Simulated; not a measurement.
Results of a calculation; reference values are marked as such.
All-electron atom: Am12+ in [Hg] 6p(1/2: 2, 3/2: 1) (not the ground configuration). Level of theory: Dirac Kohn-Sham, relativistic LDA (MacDonald-Vosko exchange, VWN5 correlation), spin-unpolarised, spherical densities, finite nucleus; Fermi nuclear charge, rms radius 5.9048 fm (a radial shooting solver on a logarithmic mesh with Libxc functionals). Some entries of the table are withheld. Estimate them.

| orbital | occ. | eigenvalue (eV) | <r> (bohr) |
|---|---|---|---|
| 1s1/2 | 2 | -124285.9 | 0.01309 |
| 2s1/2 | 2 | -23691.47 | 0.05407 |
| 2p1/2 | 2 | -22912.55 | 0.04357 |
| 2p3/2 | 4 | -18492.19 | 0.05415 |
| 3s1/2 | 2 | -6205.595 | 0.1408 |
| 3p1/2 | 2 | -5843.910 | 0.1319 |
| 3p3/2 | 4 | -4815.297 | 0.1509 |
| 3d3/2 | 4 | -4238.069 | 0.1298 |
| 3d5/2 | 6 | -4031.748 | 0.1353 |
| 4s1/2 | 2 | -1764.491 | 0.3048 |
| 4p1/2 | 2 | -1598.445 | 0.3023 |
| 4p3/2 | 4 | -1324.871 | 0.3394 |
| 4d3/2 | 4 | -1059.089 | 0.3343 |
| 4d5/2 | 6 | -1008.923 | 0.3452 |
| 4f5/2 | 6 | -657.6770 | 0.3304 |
| 4f7/2 | 8 | -644.1339 | 0.3357 |
| 5s1/2 | 2 | -554.3065 | 0.6230 |
| 5p1/2 | 2 | (1) | 0.6431 |
| 5p3/2 | 4 | (2) | 0.7166 |
| 5d3/2 | 4 | (3) | 0.7785 |
| 5d5/2 | 6 | (4) | 0.8013 |
| 6s1/2 | 2 | -226.2937 | 1.218 |
| 6p1/2 | 2 | (5) | 1.289 |
| 6p3/2 | 1 | (6) | 1.410 |

Answer. 
(1) 5p1/2 eigenvalue (eV): -487.1369
(2) 5p3/2 eigenvalue (eV): -417.1830
(3) 5d3/2 eigenvalue (eV): -316.4731
(4) 5d5/2 eigenvalue (eV): -305.3683
(5) 6p1/2 eigenvalue (eV): -201.5470
(6) 6p3/2 eigenvalue (eV): -182.3824

Time and hardware: the calculation behind this took 0.18 s of wall time on one thread (processor not recorded).
